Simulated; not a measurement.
Values are calculated unless marked as measured or tabulated.
P5+, 10 electrons, occupied as [Ne] (the NIST ground configuration).

Code: a radial shooting solver on a logarithmic mesh with Libxc functionals. Model: Dirac Kohn-Sham, BLYP, spin-unpolarised, spherical densities, point nucleus.

Energy parts (Ry):
part                       energy
total                  -671.23748
kinetic                 673.91049
electron-nucleus      -1542.91339
Hartree                 240.59634
exchange-correlation    -42.83092

Orbitals (lengths in bohr, moments of r in powers of bohr; r(max) is where P^2 peaks; r(90%) holds 90 % of the orbital's charge):
orbital  occ.  eigenvalue (Ry)  r(90%)   r(max)     <r>  small-component weight
1s1/2       2        -159.0763   0.185  0.06762  0.1036                2.83e-03
2s1/2       2        -18.29801   0.809   0.4174  0.5156                4.24e-04
2p1/2       2        -14.74256   0.796   0.3504  0.4771                4.03e-04
2p3/2       4        -14.67341   0.799   0.3521  0.4792                4.01e-04

The highest occupied level is 2p3/2 at -199.64 eV. The density falls to 0.001 e/bohr^3 at r = 1.65 bohr.

The run behind this took 0.04 s on one thread (processor not recorded).
